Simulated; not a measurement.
The numbers below are computed, except where a source is named.
Np I, configuration [Rn] 5f4 6d1 7s2.

Level of theory: Dirac Kohn-Sham, PBE, spin-unpolarised, spherical densities, point nucleus; open shells are shared between the two j in proportion to 2j + 1 (a radial shooting solver on a logarithmic mesh with Libxc functionals).

Energy parts (eV):
| part | energy |
|---|---|
| total | -785848.94 |
| kinetic | 970468.67 |
| electron-nucleus | -2035499.20 |
| Hartree | 292471.02 |
| exchange-correlation | -13289.43 |

Orbitals (lengths in bohr, moments of r in powers of bohr; r(max) is where P^2 peaks):
orbital     occ.  eigenvalue (eV)   <1/r>       <r^4>      <r^2>    r(max)
1s1/2          2        -118939.1   125.5   1.843e-07  0.0002534  0.007950
2s1/2          2        -22303.88   31.79  0.00002489   0.003728   0.04771
2p1/2          2        -21507.37   31.66  0.00001422   0.002565   0.03396
2p3/2          4        -17465.22   23.07  0.00002735   0.003729   0.04303
3s1/2          2        -5650.628   11.54   0.0008853    0.02413    0.1348
3p1/2          2        -5290.041   11.43   0.0007504    0.02167    0.1247
3p3/2          4        -4355.937   9.158    0.001208    0.02778    0.1427
3d3/2          4        -3790.234   9.062   0.0007628    0.02082    0.1097
3d5/2          6        -3601.998   8.610   0.0008737    0.02244    0.1144
4s1/2          2        -1449.989   4.945     0.01788     0.1117    0.2998
4p1/2          2        -1287.270   4.829     0.01818     0.1113    0.2957
4p3/2          4        -1042.408   4.049     0.02800     0.1386    0.3305
4d3/2          4        -784.8756   3.870     0.02922     0.1377    0.3181
4d5/2          6        -740.0264   3.711     0.03290     0.1463    0.3281
4f5/2          6        -401.4492   3.449     0.03449     0.1392    0.2784
4f7/2          8        -389.6519   3.389     0.03653     0.1434    0.2827
5s1/2          2        -324.4147   2.200      0.3192     0.4772    0.6215
5p1/2          2        -260.8332   2.086      0.3824     0.5178    0.6391
5p3/2          4        -202.1271   1.797      0.5943     0.6450    0.7110
5d3/2          4        -109.3411   1.575       1.000     0.8138    0.7664
5d5/2          6        -100.6086   1.515       1.141     0.8684    0.7898
5f5/2    1.71429          -4.6894  0.9712       14.59      2.432     1.010
5f7/2    2.28571          -3.7260  0.9419       18.08      2.638     1.030
6s1/2          2         -49.6834  0.9278       7.695      2.314     1.320
6p1/2          2         -31.2246  0.8201       12.67      2.915     1.439
6p3/2          4         -21.6405  0.6965       22.83      3.878     1.635
6d3/2        0.4          -2.5902  0.4194       276.9      11.71     2.290
6d5/2        0.6          -2.0750  0.3898       385.6      13.68     2.426
7s1/2          2          -4.3130  0.3137       513.3      18.13     3.423

The highest occupied level is 6d5/2 at -2.075 eV. Summed over all electrons, <r^2> = 103.2 bohr^2, which gives a Langevin (diamagnetic) susceptibility term of -81.7 x 10^-6 cm^3/mol.

Cost: the run behind this took 0.32 s of wall time on one thread (processor not recorded).
